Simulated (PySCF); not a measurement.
NQR parameters of SMILES [O+]#[C-]->[Mo](<-[C-]#[O+])(<-[C-]#[O+])(<-[C-]#[O+])(<-[C-]#[O+])<-[C-]#[O+], C6MoO6

Cartesian coordinates in Å; atom numbers follow the order of the lines, from 1:
```xyz
13

Mo    0.0035   -0.0040    0.0018
C    -0.0179   -0.0152    2.0545
O    -0.0327   -0.0209    3.1956
C     0.0210    0.0091   -2.0508
O     0.0292    0.0176   -3.1920
C     2.0564   -0.0008    0.0206
O     3.1977    0.0005    0.0309
C    -2.0489   -0.0088   -0.0194
O    -3.1901   -0.0126   -0.0330
C     0.0004    2.0486    0.0135
O    -0.0026    3.1898    0.0205
C     0.0065   -2.0571   -0.0079
O     0.0080   -3.1982   -0.0122
```

Method: field gradients with picture change at PBE0/pcSseg-1 (x2c-TZVPall-2c with s functions decontracted on Mo), 2c X2C, spin–orbit coupling included (SNSO), no solvent, Gaussian nuclear model, structure from PBE0-D3(BJ)/def2-SVP; PySCF 2.14.0.

Quadrupole moments (barn): 17O -0.02558.

Give Vzz, the asymmetry η and eQq/h.

Results:


| nucleus | atoms | Vzz (au) | η | eQq/h (MHz) |
| --- | --- | --- | --- | --- |
| 17O | O3/O5/O7/O9/O11/O13 | -0.301 | 0.00 | 1.81 |

The PySCF run behind this (13 atoms in its input) took 9.7 min of wall time on one thread of Intel Xeon Platinum 8488C, with a peak memory of 2.2 GiB. The host was shared, so the time is rough.
